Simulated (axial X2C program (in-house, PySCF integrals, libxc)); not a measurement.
# What spin–orbit coupling does to FrP

Computed with an in-house relativistic program for diatomic molecules. Spin-free means the one-electron spin-free X2C Hamiltonian; two-component (2c) means X2C with spin–orbit coupling and atomic mean-field two-electron Coulomb and Gaunt terms, so the difference of the two also holds small scalar two-electron terms. Basis: Fr dyall-cv3z [16s18p12d6f1g], P dyall-v3z [8s7p2d1f] (cores contracted in-house); Gaussian nuclei, density fitting, unrestricted open shells. Masses: Fr 223.020 u, P 30.974 u.

Spin-free state: M_S = 1, Λ = 0 (beyond evenly filled blocks: π+α, π-α); fragments Fr + P.

```
  level  Re (Å)  ωe (cm⁻¹)  De (eV)  μ (D)
   PBE0   3.334      159.2    1.288  -9.37
   CCSD   3.374      159.2    0.918    n/a
CCSD(T)   3.369      159.1    0.944    n/a
   TPSS   3.356      155.5    1.505  -8.90
```

Correlated methods: 14 electrons correlated (number of frozen shells: Fr 5 s, 4 p, 3 d, 1 f; P 2 s, 1 p), 266 virtual spin orbitals or spinors in MP2, 90 natural virtuals in coupled cluster.

Dipoles are positive if P is the positive end.

Two-component determinant lowest at the distance of the search:

Ω = 1 (⟨Sz⟩ = 1.00, ⟨Lz⟩ = 0.00 at HF); fragments Fr + P.

```csv
level,Re (Å),ωe (cm⁻¹),De (eV),μ (D)
PBE0,3.325,160.2,1.294,-9.26
CCSD,3.366,160.1,0.923,n/a
CCSD(T),3.362,159.9,0.949,n/a
TPSS,3.347,156.4,1.509,-8.81
```

Problem. From the two tables, how do the constants change at the CCSD(T) level (2c against spin-free)?

Solution. At the CCSD(T) level Re decreases by 0.007 Å and ωe goes up by 0.8 cm⁻¹; De changes by 0.005 eV.

One determinant describes the state; a PBE0 search over occupations chose it and may have missed a lower one. Dissociation energies refer to the lowest single-determinant-based atoms at the same level and basis. Density functionals use the spin component along the axis (collinear). Coupled cluster ran in a truncated set of natural virtual spinors; the MP2 energy of the rest was added. (T) has no such correction and the atoms are truncated less, which lowers De at CCSD(T) by a hundredth of an eV or more. Other states lie close and PBE0, whose exact exchange favours high spin, may order them wrongly; the determinant shown need not be the ground state. The nearest other spin-free determinant of the search, M_S = 1, Λ = 1, lies 0.38 eV up at the distance of the search. With several unpaired electrons one determinant need not be a pure state. Open-shell Ω = 0 determinants with evenly filled partner blocks cannot be reached by this program, so the Ω shown need not be the lowest component. This is the Ω = 1 component of a π² triplet; the 0⁺ component is not one determinant and can lie lowest.

Time and hardware: 6 timed runs behind this (inputs of 2 atoms) needed 5.1 to 48 s of wall time each (median 7 s), on one thread of AMD EPYC 9B45 (Zen 5). The hosts were shared with other jobs, which can slow a run.
